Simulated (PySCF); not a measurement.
[Cu(SMe)2]-, C2H6CuS2 (charge -1 and singlet state).
Cartesian coordinates in Å at the PBE0-D3(BJ)/def2-SVP level; atoms count from 1:
```
atom  x, y, z in Å
Cu1    0.975    0.437    0.046
S2     1.004    0.175    2.219
C3     0.398   -1.539    2.385
H4    -0.634   -1.659    2.016
H5     0.403   -1.832    3.450
H6     1.029   -2.263    1.842
S7     0.949    0.697   -2.127
C8    -0.729    1.364   -2.395
H9    -1.517    0.685   -2.026
H10   -0.901    1.510   -3.477
H11   -0.879    2.339   -1.902
```

Method: PBE0-D3(BJ)/def2-SVP geometry optimisation, gas phase in PySCF 2.14.0.

Q: Which atoms are bound to Cu1, and at what distances?

A: 2 atoms: S7 2.189 Å, S2 2.189 Å. The nearest atom not counted as bound is C3, at 3.12 Å (others tie with it).

Q: What is the shape at Cu1?

A: Linear: angle 179.9°.

Q: What are the other bond lengths?

A: S2–C3, S7–C8 1.825 Å; C3–H4 and 5 like bonds 1.104 Å.

Q: Give some angles away from the centre.

A: Cu1–S2–C3 101.5°.

Point group: near C2, missed by 0.09 Å at most; the miss may be what the optimiser left on a soft mode. Charge -1, singlet. Whether it is a minimum is left open (no frequencies).

The PBE0-D3(BJ)/def2-SVP geometry optimisation behind this (11 atoms in its input) needed 3.4 min (wall time) on one thread of Arm Neoverse N1, with a peak memory of 0.51 GiB. The host was shared, so the time is rough.
